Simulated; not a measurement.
The gradient vanishes at this geometry of SnH3(NH2).

```xyz
7

Sn    -0.8125     0.0000     0.0000
N      1.2936     0.0000     0.0000
H      1.8687     0.0000     0.8388
H      1.8687     0.0000    -0.8388
H     -0.7871     1.7786     0.0000
H     -2.6442     0.0000     0.0000
H     -0.7871    -1.7786     0.0000
```
Charge 0, spin multiplicity 1.

**Question.** Minimum or saddle, according to PBE-D3(BJ)/def2-TZVP with def2 ECPs, restricted as run?

**Answer.** Saddle of order 3, 1625i, 1340i, 643i cm⁻¹. Harmonic wavenumbers (cm⁻¹): 1625i, 1340i, 643i, 447, 479, 508, 642, 841, 958, 1416, 1481, 1650, 1652, 3455, 3570. The lowest imaginary mode moves mainly H4, H3, H7, H5. Stepping along it and relaxing lowers the energy by 28.4 kcal/mol: the bonds are kept, in a shape that is four-coordinate with largest angles of 180° and 169°, trans H/H, H/N (that point against this one: N–Sn 2.06 against 2.11 Å; sorted bond angles differing by up to 9°; H–N–Sn–H torsions 0/180° against 90°), and the point group is then C2v (first-order saddle, 745i cm⁻¹). Further pushes lead 45.7 kcal/mol lower still, to a minimum (same bonds, tetrahedral; Cs). The finite-difference Hessian keeps the D3 coordination weights fixed.
